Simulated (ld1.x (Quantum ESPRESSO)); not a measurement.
## Lr (Z = 103), ultrasoft: configuration errors across variants

ld1.x (Quantum ESPRESSO) 7.5 input, shortened:

```
&input
   title='Lr', zed=103., rel=1, dft='PBE', iswitch=3,
   config='[Rn] 5f14 6d0 7s1 7p0'
 /
 &inputp
   pseudotype=3, tm=.true., lloc=-1, rcloc=1.55,
   nlcc=.false.,
   which_augfun='PSQ', rmatch_augfun_nc=.true.
 /
8
7S  1  0   1.00   0.00  2.30  2.85  0.0
7S  1  0   0.00   3.20  2.30  2.85  0.0
7P  2  1   0.00   0.00  4.05  4.35  0.0
7P  2  1   0.00  -0.50  4.05  4.35  0.0
6D  3  2   0.00   0.00  2.95  3.80  0.0
6D  3  2   0.00  -0.80  2.95  3.80  0.0
5F  4  3  14.00   0.00  1.45  1.55  0.0
5F  4  3   0.00   2.55  1.45  1.55  0.0
 &test
   configts(1)='5f14 6d0 7s1 7p0'
 /
```

All-electron excitation energies from the reference (eV): (1) 5f14 6d0 7s2 7p1 -18.679; (2) 5f14 6d0 7s2 7p0 -14.817; (3) 5f14 6d0 7s0 7p0 21.904; (4) 5f14 6d0 7s2 7p0.5 -17.256; (5) 5f13 6d1 7s2 7p0 -1.103.

The overlap operator is not positive definite (basis up to 400 Ry) in “base”, “waves 6d (bound): rcut 2.95, rcutus 5.64 bohr; 6d channel at -0.8 Ry: rcut 2.95, rcutus 5.64 bohr”, “waves 7s (bound): rcut 2.30, rcutus 3.22 bohr; 7s channel at 3.2 Ry: rcut 2.30, rcutus 3.22 bohr”, “wave 7s channel at 3.2 Ry: rcut 2.30, rcutus 2.85 bohr becomes 7s channel at -0.44 Ry: rcut 2.30, rcutus 2.85 bohr”, “waves 7p (bound): rcut 4.05, rcutus 4.60 bohr; 7p channel at -0.5 Ry: rcut 4.05, rcutus 4.60 bohr”. Such files are unfit for use, however small their errors in these radial tests.

Tests that are not counted but printed errors over 1 eV. “waves 6d (bound): rcut 2.95, rcutus 5.64 bohr; 6d channel at -0.8 Ry: rcut 2.95, rcutus 5.64 bohr”: 5f13 6d1 7s2 7p0 (solver errors, printed error -4.8 eV). “waves 7s (bound): rcut 2.30, rcutus 3.22 bohr; 7s channel at 3.2 Ry: rcut 2.30, rcutus 3.22 bohr”: 5f14 6d1 7s1 7p1 (solver errors, printed error -2.4 eV). “wave 7s channel at 3.2 Ry: rcut 2.30, rcutus 2.85 bohr becomes 7s channel at -0.44 Ry: rcut 2.30, rcutus 2.85 bohr”: 5f14 6d1 7s1 7p1 (solver errors, printed error -2.4 eV).

2 further variants failed, have other tests or too few solved ones, and are left out.

A true bound ghost makes a file unfit for plane-wave use even where its test errors are small: the radial tests pick states by their node count and pass the ghost by. Where a test does run into it, the solver fails or the error is huge.

Errors AE − PS in meV (a dash: test not solved or not reliable):

| change | (1) | (2) | (3) | (4) | (5) | bound ghosts |
| --- | --- | --- | --- | --- | --- | --- |
| base | +137 | +98 | +143 | +124 | +76 | s (p, d not tested, overlap not positive) |
| waves 6d (bound): rcut 2.95, rcutus 5.64 bohr; 6d channel at -0.8 Ry: rcut 2.95, rcutus 5.64 bohr | +137 | +98 | +143 | +124 | – | s (p, d not tested, overlap not positive) |
| waves 7s (bound): rcut 2.30, rcutus 3.22 bohr; 7s channel at 3.2 Ry: rcut 2.30, rcutus 3.22 bohr | +139 | +100 | +145 | +126 | +186 | not determined (overlap not positive) |
| local potential all-electron potential smoothed inside 3.15 bohr (lloc = -1) | +146 | +105 | +143 | +132 | +131 | none |
| wave 7s channel at 3.2 Ry: rcut 2.30, rcutus 2.85 bohr becomes 7s channel at -0.44 Ry: rcut 2.30, rcutus 2.85 bohr | +138 | +99 | +143 | +125 | +184 | s (p, d not tested, overlap not positive) |
| waves 7p (bound): rcut 4.05, rcutus 4.60 bohr; 7p channel at -0.5 Ry: rcut 4.05, rcutus 4.60 bohr | +156 | +98 | +143 | +134 | +76 | s (p, d not tested, overlap not positive) |

(1) Give the same row for: local potential all-electron potential smoothed inside 3.28 bohr (lloc = -1).

Answers

(1) +144, +103, +143, +130, +124; bound ghosts: none.

Time and hardware: 7 timed runs behind this took 2.9 to 3.3 s of wall time each (median 3.2 s), on one thread (processor not recorded).
